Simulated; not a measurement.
Consider the substitution at a C–C bond: `COCCCF` + `O=CO` → `COCCOC=O` + `CF`.

Isolated molecules relaxed with PBE0-D4/def2-TZVP; ΔE leaves out vibrations. CCSD(T)/CBS adds triple-zeta CCSD(T) − MP2 to the extrapolated MP2 energy (def2 sets, frozen cores). This one scheme is used for every species. DFT in def2-TZVPP. One conformer a species, not always the lowest.

```tsv
level	ΔE (kJ/mol)
B2PLYP	50.8
r2SCAN	50.3
PBE0	55.5
HF/def2-TZVPP	52.0
MP2/def2-TZVPP	53.9
CCSD/def2-TZVPP	52.2
HF/def2-QZVPP	51.6
CCSD/CBS(def2)	53.5
```

(1) What does CCSD(T)/CBS give? (Best estimate.)

Largest T1 diagnostic among the species: 0.016.

Results:

(1) The calculation gave: +51.4 kJ/mol. The listed levels differ from it by -0.6, -1.1, 4.1, 0.6, 2.5, 0.8, 0.2, 2.1 kJ/mol.

The D4 term adds −5.6 kJ/mol with B3LYP and −3.3 kJ/mol with PBE0; it sums over pairs of atoms, weighted by their polarisabilities, and B3LYP, whose exchange is more repulsive, gets the larger term.

B3LYP here is the variant with VWN-RPA as its local correlation; programs differ in this.

CCSD(T)/CBS has its own doubt, a few kJ/mol and more with outer-core shells, so smaller differences from it don't rank the levels.

Wall times of runs on species here: CCSD(T)/def2-QZVPP single point (2 runs), 16 s to 8 min each. They ran on 2 threads of AMD EPYC (where recorded). Some shared hosts; development build.
